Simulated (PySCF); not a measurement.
**Pr(III) with different ligands**

Computed with PySCF 2.14.0, PBE0, def2-SVP on the ligands, density fitting, scalar-relativistic core potentials, no spin-orbit coupling, vacuum. The metal has lcecp-1-SVP with ECP48. Each complex is relaxed within the symmetry of a template of the same shape. Distances are means of the shortest metal–ligand contacts, charges and spins Mulliken's; removal energies are rigid, with the ligand's formal charge and no counterpoise, so too large; for an anion taken off a cation in vacuum most of it is the attraction of opposite charges, and multiply charged cations can part far more cheaply with an electron moved from ligand to metal. lcecp potentials hold a fixed number of 4f electrons in the core, out of states, spins and gaps. Ligands: NCS thiocyanate bound by N.

| complex | point group | M–first ligand (Å) | charge on M (e) | removal of one first-named ligand (eV) | strongest infrared band, degenerate modes summed (cm⁻¹) | unstable modes (below −25 cm⁻¹) |
| --- | --- | --- | --- | --- | --- | --- |
| [PrI2]+ | C2v | 2.819 | 1.14 | 12.21 | 220 | 0 |
| [Pr(NCS)2]+ | C2v | 2.163 | 1.48 | 12.50 | 2001 | 0 |
| [Pr(CH3)2]+ | C2 | 2.343 | 1.32 | 15.08 | 455 | 0 |
| [PrF2]+ | C2v | 2.009 | 1.69 | 17.11 | 631 | 0 |
| [Pr(SH)2]+ | C2, nearly C2v | 2.569 | 1.15 | 13.96 | 372 | 0 |
| [Pr(BH4)2]+ | C2 | 2.223 | 1.04 | 13.27 | 2206 | 0 |

Q: What does the calculation give for [Pr(OCH3)2]+?

A: point group: C2v, M–first ligand (Å): 2.037, charge on M (e): 1.45, removal of one first-named ligand (eV): 15.76, unstable modes (below −25 cm⁻¹): 2 (soft).
```xyz
11

Pr    0.0000    0.0000   -1.0541
O     1.6479    0.0000    0.1441
C     2.6063    0.0000    1.1713
H     3.6215    0.0000    0.7437
H     2.4920    0.8937    1.8052
H     2.4920   -0.8937    1.8052
O    -1.6479    0.0000    0.1441
C    -2.6063    0.0000    1.1713
H    -3.6215    0.0000    0.7437
H    -2.4920   -0.8937    1.8052
H    -2.4920    0.8937    1.8052
```

Members with unstable modes aren't minima as they stand: saddle points kept by symmetry or, where the modes are soft, flat surfaces and noise. Moved off a saddle point of the template and relaxed again: [Pr(CH3)2]+. One start shape was tried for each, so a minimum needn't be the lowest isomer.

Time and hardware: 28 timed runs behind this (inputs of 3 to 11 atoms) took 0.4 s to 2.3 min of wall time each (median 18 s), on 2 threads of various Arm Neoverse and Intel Xeon processors. The hosts were shared with other jobs.
